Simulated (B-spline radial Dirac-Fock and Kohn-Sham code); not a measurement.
**Form factor and incoherent scattering function of Zn³⁺**

System: zinc as Zn³⁺, 1s2 2s2 2p6 3s2 3p6 3d9.

These are calculated numbers from a radial atomic solver; the model is configuration-average Dirac-Fock orbitals. f₀ is the Fourier transform of the spherical electron density, S the Waller-Hartree incoherent function, and s = sin θ/λ.

```
s (Å⁻¹)      f₀       S
      0  27.000   0.000
   0.05  26.773   0.238
   0.07  26.558   0.460
   0.08  26.425   0.596
    0.1  26.113   0.912
   0.12  25.740   1.280
   0.15  25.080   1.914
   0.19  24.044   2.864
   0.24  22.566   4.136
   0.29  20.975   5.423
   0.36  18.710   7.156
   0.45  15.970   9.200
   0.56  13.136  11.407
   0.69  10.622  13.630
   0.86   8.495  15.948
   1.06   7.081  17.948
   1.32   6.031  19.756
   1.63   5.095  21.286
   2.02   4.012  22.692
   2.51   2.890  23.893
   3.11   2.012  24.780
   3.86   1.475  25.416
   4.78   1.186  25.903
```

f₀ starts at the number of electrons, 27, and has fallen to half at s ≈ 0.55 Å⁻¹. The sum of ⟨r²⟩ over the electrons is 12.44 bohr².
